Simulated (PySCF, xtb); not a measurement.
Sn(Me)(Cl)2 (CH₃Cl₂Sn), SMILES [CH3][Sn+]([Cl])[Cl], charge +1.

GFN2-xTB run with xtb at its own geometry gives an orbital gap of 2.49 eV.

Coordinates come from a B3LYP-D3(BJ)/def2-SVP optimisation. The multiplicity is an assumed one; no other spin state was optimised. The isomer is the one that the SMILES or the coordinates give; other isomers of the formula were not compared. The def2 effective core potentials stand for the cores of Sn; spin–orbit coupling is left out.

What does PBE0/def2-TZVP (PySCF) give? (An estimate is asked for; the answer gives what the named calculation found.)

gap 6.10 eV (levels -14.38 and -8.28 eV).
